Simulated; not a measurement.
The numbers below are computed, except where a source is named.
Species: Sb III. Configuration: [Kr] 4d8 5s2 5p3 (not the ground configuration).

Level of theory: Dirac Kohn-Sham, AM05, spin-unpolarised, spherical densities, point nucleus; open shells fill j = l - 1/2 first (a radial shooting solver on a logarithmic mesh with Libxc functionals).

Energy parts (hartree):
part                        energy
total                  -6474.75629
kinetic                 6831.87753
electron-nucleus      -15669.76005
Hartree                 2526.99409
exchange-correlation    -163.86785

Orbitals (lengths in bohr, moments of r in powers of bohr):
orbital,occ.,eigenvalue (hartree),<r^2>
1s1/2,2,-1113.088,0.001095
2s1/2,2,-170.5237,0.01769
2p1/2,2,-159.6638,0.01312
2p3/2,4,-150.4263,0.01442
3s1/2,2,-34.48170,0.1250
3p1/2,2,-30.04367,0.1198
3p3/2,4,-28.33725,0.1282
3d3/2,4,-20.49157,0.1091
3d5/2,6,-20.13629,0.1116
4s1/2,2,-6.68593,0.6931
4p1/2,2,-5.16731,0.7669
4p3/2,4,-4.83887,0.8190
4d3/2,4,-2.40576,1.108
4d5/2,4,-2.35515,1.133
5s1/2,2,-1.26002,4.290
5p1/2,2,-0.89663,5.636
5p3/2,1,-0.85482,6.012

The highest occupied level is 5p3/2 at -23.261 eV. Summed over all electrons, <r^2> = 43.25 bohr^2, which gives a Langevin (diamagnetic) susceptibility term of -34.3 x 10^-6 cm^3/mol. The density falls to 0.001 e/bohr^3 at r = 3.97 bohr.

Time and hardware: the run behind this took 0.14 s (wall time) on one thread (processor not recorded).
